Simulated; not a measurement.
The gradient vanishes at this geometry of ClH5Si3 (point group Cs).

```xyz
9

Si     2.1790    -0.5255     0.0501
Cl     0.5451     2.7253    -0.1468
Si    -1.8222    -0.1090    -0.0113
Si     0.3834     0.6632    -0.0334
H      2.0485    -2.0058     0.1313
H      3.5570     0.0328     0.0320
H     -2.7104     1.0899    -0.0866
H     -2.0786    -1.0031    -1.1815
H     -2.1017    -0.8677     1.2460
```
Charge 0, spin multiplicity 1.

Q: A frequency calculation with PBE/def2-TZVP, restricted as run follows. What does it show?

A: Saddle of order 2, 161i, 102i cm⁻¹. Vibrational wavenumbers (cm⁻¹): 161i, 102i, 96, 129, 243, 341 (the lowest ones). The lowest imaginary mode moves mainly H5, H6. Stepping along it and relaxing lowers the energy by 0.119 eV: the bonds are kept (that point against this one: Si–Si 2.20/2.34 against 2.16/2.34 Å; Cl–Si–Si–H torsions 38/53/68/169/174° against 0/120/180°), and the point group is then C1 (minimum). Another start of this set ends 0.48 eV lower than the final point (Cl[SiH]1[SiH2][SiH2]1; Cs).
